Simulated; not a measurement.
Values are calculated unless marked as measured or tabulated.
Rn IV, configuration [Hg] 6p2 6d1 (not the ground configuration). Level of theory: scalar-relativistic Kohn-Sham, PBE, spin-polarised, spherical densities, finite nucleus; open shells are filled with parallel spins first (spin-orbit coupling, left out, can overturn this in heavy ions); Fermi nuclear charge, rms radius 5.6915 fm (a radial shooting solver on a logarithmic mesh with Libxc functionals).

Unscreened Slater integrals over Kohn-Sham orbitals (eV). They are taken over the spin-up orbitals.

integral,value
"F0(6d,6d)",8.2242
"F2(6d,6d)",4.4921
"F4(6d,6d)",3.0557
"F0(6d,6p)",9.3426
"F2(6d,6p)",4.5765
"G1(6d,6p)",4.8622
"G3(6d,6p)",3.1113
"F0(6d,6s)",9.7446
"G2(6d,6s)",2.4159
"F0(6d,5d)",10.403
"F2(6d,5d)",2.4537
"F4(6d,5d)",1.0874
"G0(6d,5d)",0.50790
"G2(6d,5d)",0.66125
"G4(6d,5d)",0.55817
"F0(6p,6p)",11.468
"F2(6p,6p)",6.3391
"F0(6p,6s)",12.427
"G1(6p,6s)",7.8870
"F0(6p,5d)",13.900
"F2(6p,5d)",4.6999
"G1(6p,5d)",1.6077
"G3(6p,5d)",1.4652
"F0(6s,6s)",13.827
"F0(6s,5d)",16.236
"G2(6s,5d)",3.1273
"F0(5d,5d)",22.907
"F2(5d,5d)",12.113
"F4(5d,5d)",8.1803

Derived for the open shells (J is the average intra-shell exchange parameter used in DFT+U). 6p: J = F2/5 = 1.268 eV. 6d: Racah B = F2/49 - 5 F4/441 = 0.05703 eV, C = 35 F4/441 = 0.2425 eV, C/B = 4.25, F4/F2 = 0.680, J = (F2 + F4)/14 = 0.5391 eV.

The run behind this needed 0.28 s (wall time) on one thread of AMD EPYC 7R43. The host was shared with other jobs.
